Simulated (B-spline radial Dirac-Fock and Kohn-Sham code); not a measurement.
## Ionisation of each subshell: Sg⁹⁷⁺

System: seaborgium as Sg⁹⁷⁺, [He] 2s2 2p5 (predicted ground configuration); nuclear rms radius 5.9666 fm (A = 269).

These are calculated numbers from a radial B-spline solver; the model is multi-electron Dirac-Fock with separately optimised hole states, Breit and Lamb-shift corrections added in first order. Electron correlation is not included. Energies are counted from the vacuum level.

All terms are in eV, carry their sign (relaxation lowers the binding energy) and add up to the binding energy; ⟨r⟩ is the mean radius of the orbital in the initial state.

| subshell | −ε (Koopmans) | relaxation | Breit | self-energy | vacuum polarisation | binding energy | ⟨r⟩ (bohr) |
| --- | --- | --- | --- | --- | --- | --- | --- |
| K | 178171.5 | -29.93 | -730.34 | -632.43 | 199.24 | 176978.0 | 0.011 |
| L1 | 44153.1 | -3.36 | -93.65 | -120.32 | 37.54 | 43973.3 | 0.044 |
| L2,3 | 37871.5 | -3.62 | -96.11 | -16.84 | 2.40 | 37757.3 | 0.046 |

For the deepest level, K (1s), the Breit terms make up -0.413 % of the binding energy, QED -0.245 % and orbital relaxation -0.017 %.

Going to the tabulated ground configuration of the next ion removes an electron from L2,3 (2p), computed at 37757.3 eV. NIST lists 35000 ± 400 eV as the ionisation energy of this species (theoretical), -2757.33 eV from the computed value. Where a p, d or f shell is open in either ion the computed value averages over both j values and all terms, while the table refers to the lowest levels; that difference holds spin-orbit splitting (largest in heavy or highly charged ions), term energies where several electrons share open shells, and correlation, and it can reach 10 % or more.
